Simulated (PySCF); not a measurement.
Precursor series Zr N(CH3)2-Br. Gas-phase values, no solvent. One relaxed conformer stands for each flexible species; it need not be the lowest.

The HOMO–LUMO gap from two functionals at the same geometries (PBE-D3(BJ)/def2-SVP), both in PySCF: PBE-D3(BJ)/def2-TZVP and TPSSh-D3(BJ)/def2-TZVP. 

```
species                                             PBE-D3(BJ)/def2-TZVP (eV)  TPSSh-D3(BJ)/def2-TZVP (eV)
--------------------------------------------------  -------------------------  ---------------------------
1 of 4 N(CH3)2 replaced by Br ([Zr(N(CH3)2)3(Br)])                       4.05                         5.05
3 of 4 N(CH3)2 replaced by Br ([Zr(N(CH3)2)(Br)3])                       3.09                         4.05
4 of 4 N(CH3)2 replaced by Br ([Zr(Br)4])                                4.03                         4.95
```

Over these rows, drawn at random from the members with no instability flagged (it was tested for open shells, ions and some series alone), PBE minus TPSSh-D3(BJ): mean -0.96 eV, from -1.00 eV to -0.92 eV.
